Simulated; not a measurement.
A set of 12 reactions (substitution), with CCSD(T)/CBS values in kJ/mol:

```csv
reaction,ΔE
`CNB(C)Cl` + `[OH][Sn]([OH])([Cl])[Cl]` → `C[O][Sn]([OH])([Cl])[Cl]` + `CB(N)Cl`,24.5
`CC(F)[SiH2]N` + `CC(=N)BO` → `C/N=C(\C)BO` + `N[SiH2]CF`,36.1
`C[O][Mg][Br]` + `O[SiH]([SiH3])S` → `CO[SiH]([SiH3])S` + `[OH][Mg][Br]`,-10.9
`CCOC(=O)C(C)CC` + HBr → `CCBr` + `CCOC(=O)CC`,12.0
`COCC#N` + `O=CO` → `COCOC=O` + `C#N`,35.5
`C[SiH2]NC=S` + `[NH2][Al]([NH2])[OH]` → `C[O][Al]([NH2])[NH2]` + `[SiH3]NC=S`,121.1
`CCCC` + `[CH3][SnH]([OH])[F]` → `CC[O][SnH]([CH3])[F]` + `CC`,44.9
`BS[SiH2]C` + `CSC(O)=S` → `COC(=S)SC` + `BS[SiH3]`,91.5
`C#CC(C)C` + `[OH][GaH][Cl]` → `CC(C)[O][GaH][Cl]` + `C#C`,56.3
`N[SiH2]C[Si](N)(F)F` + `[SiH3]S` → `N[SiH2]CS[SiH3]` + `N[SiH](F)F`,80.8
`CCOC(=O)C(C)CC` + `CC(C)(C)O` → `CCC(C)OC(C)(C)C` + `CCOC=O`,61.0
`CCCCCCCCCCC` + HCl → `CCCCCCCCCl` + `CCC`,13.4
```

Calculated with an electronic-structure code (gas phase, PBE0-D4/def2-TZVP geometries, no zero-point term in ΔE). CCSD(T)/CBS is the MP2 limit (def2-TZVPP, def2-QZVPP) plus CCSD(T) − MP2 in def2-TZVPP, frozen cores. This one scheme is used for every species. Functionals use def2-TZVPP. B3LYP here is the variant with VWN-RPA as its local correlation; programs differ in this. def2 core potentials past Kr. For Br, Ga, Mg, Sn outer-core shells are correlated without core-valence functions, which leaves a few kJ/mol of doubt a bond. Scalar relativity is left out up to krypton. One conformer a species, not always the lowest.

Question: Give the mean, mean absolute and largest difference (level minus CCSD(T)/CBS, kJ/mol) for: r2SCAN-D4, PBE0-D4, B3LYP-D4, B2PLYP, PBE0, B3LYP, HF/def2-TZVPP, MP2/def2-TZVPP, HF/def2-QZVPP, MP2/def2-QZVPP, SCS-MP2/def2-QZVPP, HF/CBS(def2), MP2/CBS(def2), CCSD/CBS(def2). (An estimate is asked.)

Answer: The calculation gave: 
```json
{"level": "r2SCAN-D4", "mean": "-1.0", "mean absolute": "3.1", "largest": "6.6"}
{"level": "PBE0-D4", "mean": "0.5", "mean absolute": "3.0", "largest": "8.8"}
{"level": "B3LYP-D4", "mean": "-4.4", "mean absolute": "5.0", "largest": "-11.1"}
{"level": "B2PLYP", "mean": "-3.1", "mean absolute": "4.5", "largest": "-11.6"}
{"level": "PBE0", "mean": "0.1", "mean absolute": "5.5", "largest": "-12.2"}
{"level": "B3LYP", "mean": "-5.0", "mean absolute": "7.5", "largest": "-20.1"}
{"level": "HF/def2-TZVPP", "mean": "-5.8", "mean absolute": "8.9", "largest": "-28.4"}
{"level": "MP2/def2-TZVPP", "mean": "2.1", "mean absolute": "2.8", "largest": "7.6"}
{"level": "HF/def2-QZVPP", "mean": "-5.9", "mean absolute": "9.2", "largest": "-28.8"}
{"level": "MP2/def2-QZVPP", "mean": "2.4", "mean absolute": "3.4", "largest": "8.6"}
{"level": "SCS-MP2/def2-QZVPP", "mean": "-0.8", "mean absolute": "2.4", "largest": "5.8"}
{"level": "HF/CBS(def2)", "mean": "-5.9", "mean absolute": "9.2", "largest": "-28.8"}
{"level": "MP2/CBS(def2)", "mean": "2.8", "mean absolute": "3.8", "largest": "9.2"}
{"level": "CCSD/CBS(def2)", "mean": "0.3", "mean absolute": "1.3", "largest": "-2.9"}
```

The largest T1 diagnostic in the set is 0.017, for `[SiH3]NC=S` (customary mark 0.02).

CCSD(T)/CBS is a level of theory with its own doubt, and the functionals carry their triple-zeta basis error, so these figures describe this set and don't rank the functionals.

Wall-clock times of runs on species here (2 to 35 atoms): PBE0-D4/def2-TZVPP single point (47 runs), 0.2 to 22 s each on 2 to 11 threads, plus one NVIDIA H100 GPU for 11 of the runs; B3LYP-D4/def2-TZVPP single point (47 runs), 0.25 to 27 s each on 2 to 11 threads, plus one NVIDIA H100 GPU for 11 of the runs; CCSD(T)/def2-QZVPP single point (10 runs), 0.95 s to 8 min each on 2 threads, plus one NVIDIA H100 GPU for 4 of the runs; MP2/def2-QZVPP single point (37 runs), 3.5 to 96 s each on 2 to 11 threads, plus one NVIDIA H100 GPU for 12 of the runs; CCSD(T)/def2-TZVPP single point (47 runs), 0.25 s to 17 min each on 2 to 11 threads, plus one NVIDIA H100 GPU for 16 of the runs; PBE0-D4/def2-TZVP vibrational analysis (30 runs), 1.5 s to 10 min each on 2 to 4 threads. They ran on various AMD EPYC, Arm Neoverse and Intel Xeon processors (where recorded). Some hosts and some GPUs were shared, so the times are rough. The program was a development build.
